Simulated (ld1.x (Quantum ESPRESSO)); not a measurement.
Results of a calculation; reference values are marked as such.
**Hardness and transferability of assorted potentials**

Generated with ld1.x 7.5 (TM, RRKJ, ultrasoft, PAW), atompaw 4.2 or ONCVPSP 4.0.1. The cutoff is in Ry: for ld1.x and atompaw files where the sum of valence levels is converged to 10 mRy in a Bessel basis, for ONCV files where the hardest occupied wave has 1 mHa per electron of residual kinetic energy. The error is the largest all-electron minus pseudo excitation energy over each file’s own four to seven test configurations (ionisations up to +4, promotions, holes and added fractions of an electron), all of which were solved. The labels leave out finer settings (local radius, basis sizes, second energies), which also bear on the numbers. Spin-polarised tests are not counted. The rows are a selection from randomly drawn settings: files with unsolved tests, undetermined cutoffs or missed reference levels are left out.

| element | potential | cutoff (Ry) | largest error (meV) | bound ghosts |
| --- | --- | --- | --- | --- |
| Mn | PAW, PBE, scalar-relativistic, rc 2.95/3.65/2.05/3.95 (spdf), local f, core correction yes, reference 3d5 4s2 4p0 | 25 | -343 | none |
| Co | TM, PBE, scalar-relativistic, rc 1.80/2.00/1.50 (spd), local smoothed, core correction no, reference 3d7 4s0.5 4p0 | 110 | -200 | none |
| Hg | TM, PBE, scalar-relativistic, rc 1.85/3.35/1.50 (spd), local s, core correction no, reference 5d10 6s2 6p0 | 50 | -66 | none |
| At | TM semilocal, PBE, scalar-relativistic, rc 1.48/1.94/2.08 (spd), local s, core correction yes, reference 6s2 6p5 | 60 | -279 | none |

Fill in the row for Ne: TM, LDA (PZ), scalar-relativistic, rc 0.65/0.80 (sp), local smoothed, core correction no, reference 2s2 2p6.

cutoff 230 Ry, largest error +351 meV, bound ghosts: none.

Fill in the row for Hg: RRKJ, PBEsol, scalar-relativistic, rc 2.15/2.35/1.95 (spd), local p, core correction yes, reference 5d10 6s0.5 6p0.

cutoff 40 Ry, largest error -823 meV, bound ghosts: none.

Fill in the row for Cu: PAW, PBEsol, scalar-relativistic, rc 2.05/1.15/0.85 (spd), local smoothed, core correction yes, reference 3p6 3d10 4s1 4p0.

cutoff 200 Ry, largest error -62 meV, bound ghosts: none.

Timing: 7 timed runs behind this took 1.4 to 2.7 s of wall time each (median 1.9 s), on one thread (processor not recorded).
